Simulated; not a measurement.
Two structures of CH$_{6}$ClFSi, closed shell, reached by relaxing down either side of one saddle point (PBE0-D4/def2-TZVP). Energies are electronic, without zero-point energy. Computed with an electronic-structure code (basis: def2-TZVPP and def2-QZVPP); correlated methods freeze the cores. Extrapolation: Hartree–Fock as exp(−7.88 √X), correlation as X^−2.97. First:

| atom | x (Å) | y (Å) | z (Å) |
| --- | --- | --- | --- |
| Si1 | -0.6125 | -0.2399 | -0.9706 |
| F2 | 0.3255 | 1.0552 | -1.2256 |
| H3 | -0.2731 | -1.2175 | -2.0328 |
| H4 | -2.0137 | 0.2201 | -1.1257 |
| C5 | -0.2718 | -0.8959 | 0.7248 |
| H6 | 1.4367 | 1.9344 | 0.1487 |
| Cl7 | 2.0237 | 2.2567 | 1.2471 |
| H8 | -0.8997 | -1.7706 | 0.9170 |
| H9 | 0.7729 | -1.1970 | 0.8284 |
| H10 | -0.4879 | -0.1457 | 1.4885 |

Second:

```json
{"atom": "Si1", "x (Å)": "-0.9934", "y (Å)": "0.3593", "z (Å)": "-0.3519"}
{"atom": "F2", "x (Å)": "2.6375", "y (Å)": "0.3445", "z (Å)": "-0.6970"}
{"atom": "H3", "x (Å)": "-0.9985", "y (Å)": "-0.0112", "z (Å)": "-1.7855"}
{"atom": "H4", "x (Å)": "-2.3590", "y (Å)": "0.7335", "z (Å)": "0.0841"}
{"atom": "C5", "x (Å)": "-0.2243", "y (Å)": "-0.9397", "z (Å)": "0.7193"}
{"atom": "H6", "x (Å)": "2.0193", "y (Å)": "1.0284", "z (Å)": "-0.5663"}
{"atom": "Cl7", "x (Å)": "0.1304", "y (Å)": "2.1139", "z (Å)": "-0.2119"}
{"atom": "H8", "x (Å)": "-0.8049", "y (Å)": "-1.8641", "z (Å)": "0.6511"}
{"atom": "H9", "x (Å)": "0.7980", "y (Å)": "-1.1440", "z (Å)": "0.3949"}
{"atom": "H10", "x (Å)": "-0.2052", "y (Å)": "-0.6206", "z (Å)": "1.7632"}
```

(1) Which bonds change from the first to the second?

(2) Give the saddle point's structure and its height above each. (To be estimated.)

T1 diagnostic: at most 0.011.

Answers

(1) CH₅FSi ([CH3][SiH2][F]) + HCl → CH₅ClSi ([CH3][SiH2][Cl]) + HF; bonds formed: Si1–Cl7, F2–H6; bonds broken: Si1–F2, H6–Cl7.

(2) By the calculation: 39.30 kcal/mol above the first and 31.90 kcal/mol above the second (CCSD(T) at an estimated basis limit (MP2 extrapolated from triple and quadruple zeta, plus CCSD(T) − MP2 in triple zeta)).
Si1  (-0.443, 0.210, -0.561)
F2  (1.369, 0.554, -1.231)
H3  (-0.544, -0.524, -1.851)
H4  (-1.689, 1.011, -0.531)
C5  (-0.205, -0.990, 0.829)
H6  (1.449, 1.345, -0.550)
Cl7  (0.534, 2.134, 0.589)
H8  (-0.872, -1.843, 0.674)
H9  (0.821, -1.364, 0.838)
H10  (-0.419, -0.533, 1.794)
(Å)

Labels in which every atom is bracketed show which atoms are joined, not bond orders.

For scale, one of the runs: CCSD(T)/def2-TZVPP, 230 basis functions, launched by `dft run in.yaml --threads 4 --pin off --events-out ev --progress --plain --max-ram 9574MiB`. Time: 100 s of wall clock on 4 CPU threads of an Intel Xeon; the host was shared. Peak host memory: 3.8 GiB.
